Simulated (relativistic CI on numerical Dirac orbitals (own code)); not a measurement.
One change at a time: Rn LVIII

Base calculation: Dirac-Coulomb-Breit CI, separate exchange-only KLI orbitals for each configuration, QED by a radiative potential, unscaled Slater integrals.

Configuration list (outside the closed core [Ar]): 3d¹⁰4s, 3d¹⁰4p, 3d¹⁰4d, 3d¹⁰4f, 3d¹⁰5s, 3d¹⁰5p, 3d¹⁰5d, 3d¹⁰5f, 3d¹⁰5g, 3d⁹4p², 3d¹⁰6s, 3d⁹4s², 3d⁸4s4p², 3d¹⁰6p, 3d⁹4p4d, 3d¹⁰6d. Levels of other configurations are missing.

Variants: (1) P86 correlation estimate; (2) non-relativistic limit; (3) one mean potential for all configurations. Shifts of the energy above 3d¹⁰4s ²S1/2, in eV, for the lowest level and the first level of each name with at least 55 % of one term (blank where a level changes its place among those of its configuration and J or its character, or is not in the variant):

| Level | Base | Δ(1) | Δ(2) | Δ(3) |
| --- | --- | --- | --- | --- |
| 3d¹⁰4s ²S1/2 | 0.00 | 0.00 | 0.00 | 0.00 |
| 3d¹⁰4p ²P°1/2 | 129.04 | +0.09 | -22.52 | +0.06 |
| 3d¹⁰4p ²P°3/2 | 353.87 | +0.09 | -247.35 | +0.06 |
| 3d¹⁰4d ²D3/2 | 544.98 | +0.17 | -258.57 | +0.02 |
| 3d¹⁰4d ²D5/2 | 592.03 | +0.17 | -305.62 | +0.02 |
| 3d¹⁰4f ²F°5/2 | 793.84 | -0.49 | -304.86 | -0.18 |
| 3d¹⁰4f ²F°7/2 | 807.28 | -0.49 | -318.30 | -0.18 |
| 3d¹⁰5s ²S1/2 | 1501.47 | -0.22 | -161.37 | -0.25 |
| 3d¹⁰5p ²P°1/2 | 1564.58 | -0.17 | -171.22 | -0.21 |
| 3d¹⁰5p ²P°3/2 | 1671.32 | -0.17 | -277.95 | -0.22 |
| 3d¹⁰5d ²D3/2 | 1763.33 | -0.15 | -282.90 | -0.24 |
| 3d¹⁰5d ²D5/2 | 1786.34 | -0.15 | -305.91 | -0.24 |
| 3d¹⁰5f ²F°5/2 | 1876.51 | -0.48 | -305.31 | -0.31 |
| 3d¹⁰5f ²F°7/2 | 1884.10 | -0.48 | -312.90 | -0.32 |
| 3d¹⁰5g ²G7/2 | 1932.61 | +0.41 | -309.04 | -0.42 |
| 3d¹⁰5g ²G9/2 | 1935.88 | +0.41 | -312.31 | -0.42 |
| 3d¹⁰6s ²S1/2 | 2255.55 | -0.04 | -228.56 | -0.28 |
| 3d⁹4s² ²D5/2 | 2280.66 | +1.54 | +349.98 | +0.18 |
| 3d¹⁰6p ²P°1/2 | 2290.75 | -0.05 | -233.56 | -0.24 |
| 3d¹⁰6p ²P°3/2 | 2349.84 | -0.05 | -292.64 | -0.27 |
| 3d¹⁰6d ²D3/2 | 2401.07 | -0.02 | -295.21 | -0.27 |
| 3d¹⁰6d ²D5/2 | 2414.08 | -0.02 | -308.21 | -0.29 |

At this charge energies of transitions that change n are usually good to better than 1 %, and those within a shell (Δn = 0) to a few per cent.

Ionisation energy from the two ground configurations alone: base 3775.9 eV. The NIST ASD value (semi-empirical) is 3777 eV.

LS names give the leading component of a level, which can be under half, so a name can repeat, a term be missing and a line seem to break the LS rules.

Run times: 4 timed runs behind this needed 0.44 to 0.83 s of wall time each, on one thread (processor not recorded).
